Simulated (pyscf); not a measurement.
•C≡C–NH₂ (SMILES [C]#CN) → •HC=C=NH (SMILES [CH]=C=N), a hydrogen shift (doublet surface; H–N broken, C–H formed). Optimised with ωB97X-D3(BJ)/def2-SVP in PySCF. Correlated levels are frozen-core, on RHF or UHF. ΔMP2 is the change of the MP2 total energy from the triple- to the quadruple-zeta basis. Energies in kJ/mol from the reactant's lowest minimum found.

GFN2-xTB: tblite. Open shells are spin-unrestricted. 

Task: In single points GFN2-xTB puts the saddle at 239.6 kJ/mol and the reaction energy at -147.0 kJ/mol. Should these be trusted to within a few kcal/mol? Compare with CCSD(T)/def2-TZVPP + ΔMP2(QZVPP).

Result: CCSD(T)/def2-TZVPP + ΔMP2(QZVPP) gives ΔE‡ = 264.5 kJ/mol and ΔE = -119.5 kJ/mol. GFN2-xTB lies 24.9 kJ/mol under it in the barrier and 27.5 kJ/mol under it in the reaction energy, so on this step it does not hold to within 12.6 kJ/mol. CCSD(T)/def2-TZVPP + ΔMP2(QZVPP) has limits of its own. At the saddle there is also a short C–H contact that neither side keeps: the shifting hydrogen passes close to the middle carbon on its way from N to the end carbon. •C≡C–NH₂ lies 243.9 kJ/mol over its isomer •H₂C–C≡N (electronic energy, ωB97M-D3(BJ)). •HC=C=NH lies 132.2 kJ/mol over its isomer •H₂C–C≡N (electronic energy, ωB97M-D3(BJ)). This is the saddle that the search found; another between the same sides may lie lower. The CCSD(T) − MP2 part came from the unnamed code, without density fitting, on the same reference. A UHF reference is spin-contaminated (<S²> up to 0.94), which harms MP2 most.
